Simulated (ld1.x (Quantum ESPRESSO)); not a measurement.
## Building the PAW potential for barium (Ba) (PBE, scalar-relativistic).

- Element: barium (Ba)
- Generator: ld1.x (Quantum ESPRESSO) 7.5
- Type: PAW
- Functional: PBE
- Relativity: scalar-relativistic
- Frozen core: [Xe]
- Valence charge: 2
- Reference configuration: 5d0 6s2 6p0
- Partial waves: 6s (bound): rcut 2.85, rcutus 3.85 bohr; 6s channel at 2.3 Ry: rcut 2.85, rcutus 3.85 bohr; 6p (bound, empty): rcut 3.90, rcutus 4.20 bohr; 6p channel at 0.3 Ry: rcut 3.90, rcutus 4.20 bohr; 5d (bound, empty): rcut 3.80, rcutus 4.00 bohr; 5d channel at 0.65 Ry: rcut 3.80, rcutus 4.00 bohr; 4f channel at 0.35 Ry: rcut 2.90, rcutus 3.55 bohr; 4f channel at 0.8 Ry: rcut 2.90, rcutus 3.55 bohr
- Local potential: all-electron potential smoothed inside 4.00 bohr (lloc = -1)
- Core correction: Bessel-smoothed model core inside 2.05 bohr
- Augmentation charge: PSQ, inside the norm-conserving radii

All-electron outer shells of the reference configuration (PBE, scalar-relativistic, ld1.x):

```json
{"shell": "5s", "level (eV)": "-33.67", "outermost node (bohr)": "0.80", "outermost maximum (bohr)": "1.47"}
{"shell": "5p", "level (eV)": "-18.74", "outermost node (bohr)": "0.86", "outermost maximum (bohr)": "1.67"}
{"shell": "6s", "level (eV)": "-3.23", "outermost node (bohr)": "1.97", "outermost maximum (bohr)": "4.16"}
{"shell": "5d", "level (eV)": "-2.02", "outermost node (bohr)": "1.00", "outermost maximum (bohr)": "2.49"}
{"shell": "6p", "level (eV)": "-1.24", "outermost node (bohr)": "2.36", "outermost maximum (bohr)": "5.40"}
```

Question: Does this generation succeed?

Answer: No. ld1.x (Quantum ESPRESSO) 7.5 stopped with "run_pseudo: Errors in PS-KS equation": the pseudo-atom solver did not find the valence states with the expected number of nodes, which is the usual sign of a ghost state. Before that it printed "Warning: n=1, l=0 expected 0 nodes, found 1".

Time and hardware: the run behind this lasted 0.62 s of wall time on one thread (processor not recorded).
